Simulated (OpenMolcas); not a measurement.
Mn4+ in a ligand field

Mn4+ with 6 ligands (hydrogen cyanide (N-bound)) in octahedral coordination (Oh) at 1.91 Å. Ligand basis ANO-RCC-VDZP.

| Property | Result |
| --- | --- |
| Program | OpenMolcas 26.06 |
| Method | SS-CASPT2, IPEA 0.25 Eh, imaginary shift 0.1 Eh (closed shells correlated: 3s 3p and the ligand valence shells) |
| Basis | ANO-RCC-VDZP [5s4p2d1f] |
| Scalar Hamiltonian | DKH2, point nucleus |
| Active space | 3 electrons in 5 orbitals (3d) |
| State averaging | 2S+1 = 4 even, 10 roots; 2S+1 = 2 even, 40 roots |
| Spin-orbit coupling | RASSI with atomic mean-field integrals over the reference wave functions |

The lowest spin-free states (labels of O, the rotations of Oh), above the lowest:

```csv
State,Degeneracy,E (cm-1)
4A2,1,0
2E,2,13380
2T1,3,13780
2T2,3,22010
4T2,3,30560
4T1,3,38080
2A1,1,38460
2S+1 = 2,3,41240
2S+1 = 2,3,42430
2E,2,43600
2T1,3,47340
2T2,3,53400
2A2,1,53960
4T1,3,64000
2E,2,66910
2S+1 = 2,3,71970
2S+1 = 2,3,72910
2T1,3,78620
2T2,3,94000
2E,2,107960
```

The lowest levels with spin-orbit coupling:

```csv
E (cm-1),Degeneracy,Label,2S+1,g
0,4,Γ8,4,
13370,4,Γ8,2,
13740,4,Γ8,2,
13850,2,,2,0.65 0.65 0.65
21970,4,Γ8,2,
22150,2,,2,1.83 1.83 1.83
30420,2,,4,2.95 2.95 2.95
30510,4,Γ8,4,
30650,4,Γ8,4,
30660,2,,4,2.38 2.38 2.38
37960,2,,4 (71 %),3.04 3.04 3.04
38060,2,,4,1.86 1.86 1.86
38070,4,Γ8,4,
38140,4,Γ8,4,
38680,2,,2 (71 %),2.51 2.51 2.51
41190,2,,2,0.20 0.20 0.20
41270,4,Γ8,2,
42240,2,,2,0.73 0.73 0.73
42550,4,Γ8,2,
43630,4,Γ8,2,
```

Powder χT (cm3 K/mol): 1.83 at 2 K, 1.83 at 10 K, 1.84 at 50 K, 1.84 at 100 K, 1.84 at 200 K, 1.85 at 300 K. The effective moment at 300 K is 2.828 √(χT) = 3.84 μB.

The lowest level has 2S+1 = 4, for which the spin-only value is χT = S(S+1) / 2 = 1.875 cm3 K/mol (g = 2). The computed 1.846 at 300 K differs by -0.029, through orbital momentum, spin-orbit coupling and any other state in reach.

Roots that are degenerate in the reference are averaged as groups; the widest CASPT2 spread within a group is 1500 cm-1 (the 3-fold group of multiplicity 2 near 72000 cm-1 above the lowest state of its run). Shifts and gaps below about the spread of the groups concerned are not significant. Over all roots computed the reference weight is 0.55 to 0.56; a low but even weight reflects the number of correlated electrons. The least metal-like active orbital is 79 % on the metal (Löwdin) and no ligand orbital is active, so the numbers are rough. Ligand-to-metal charge-transfer states are missing. With no ligand orbital active B as a rule stays too high, so bands that hang on it stand too high and its fall with covalency is understated. With one d shell and no ligand orbital active, 10Dq can be off by a tenth or more. No π* orbital is active, which lowers the field, and the bond length is a model value, so 10Dq can be off either way by tens of per cent, and charge-transfer states below the high d-d states are missing. No measured value stands beside these numbers; the geometry was imposed, not optimised, and the real ion may take another.

The OpenMolcas run behind this (19 atoms in its input) took 16 min of wall time on one thread of Arm Neoverse V1. Command: `OMP_NUM_THREADS=1 MOLCAS_MEM=2457 MOLCAS_PROJECT=a pymolcas a.inp > a.log`. The host was shared with other jobs, which can slow a run.
